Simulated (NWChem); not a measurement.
```csv
,SMILES,formula,geometry optimised at
A,OB(S)S,BH3S2O,PBE0/def2-SVP
B,[OH][Al]([SH])[SH],AlH3S2O,PBE0/def2-SVP
C,[F][Mg][SeH],MgHSeF,PBE0/def2-SVP
D,F[Se][SeH],HSe2F,PBE0/def2-SVP
```

Rank by static isotropic polarisability, lowest first, as NWChem gives it at PBE0/def2-SVPD. Flexible species stand in one conformer each, which need not be the lowest.

C (52.5 bohr³), D (58.2 bohr³), A (61.3 bohr³), B (71.7 bohr³)
